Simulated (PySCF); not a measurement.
Positional isomers: azulene methoxy. Gas-phase values, no solvent. One relaxed conformer stands for each flexible species; it need not be the lowest. Strings in code marks are SMILES.

The HOMO from two functionals at the same geometries (PBE0-D4/def2-SVP), both in PySCF: PBE-D3(BJ)/def2-TZVP and B3LYP-D3(BJ)/def2-TZVP. B3LYP has the VWN-RPA correlation part, as in Gaussian. 

```json
[
 {"species": "`COc1cc2cccccc-2c1` (C–O–C–C torsion 0°)", "PBE-D3(BJ)/def2-TZVP (eV)": "-4.88"},
 {"species": "`c1c2cccc-2ccc(c1)OC` (C–O–C–C torsion 0°)", "PBE-D3(BJ)/def2-TZVP (eV)": "-4.75"},
 {"species": "`COc1cccc2cccc-2c1` (C–O–C–C torsion 180°)", "PBE-D3(BJ)/def2-TZVP (eV)": "-4.56"}
]
```

Question: What does B3LYP-D3(BJ)/def2-TZVP give for each?

Answer: 
- `COc1cc2cccccc-2c1` (C–O–C–C torsion 0°): -5.52
- `c1c2cccc-2ccc(c1)OC` (C–O–C–C torsion 0°): -5.39
- `COc1cccc2cccc-2c1` (C–O–C–C torsion 180°): -5.19
Over these rows, drawn at random from the members with no instability flagged (it was tested for open shells, ions and some series alone), PBE minus B3LYP-D3(BJ): mean +0.64 eV, from +0.63 eV to +0.64 eV.
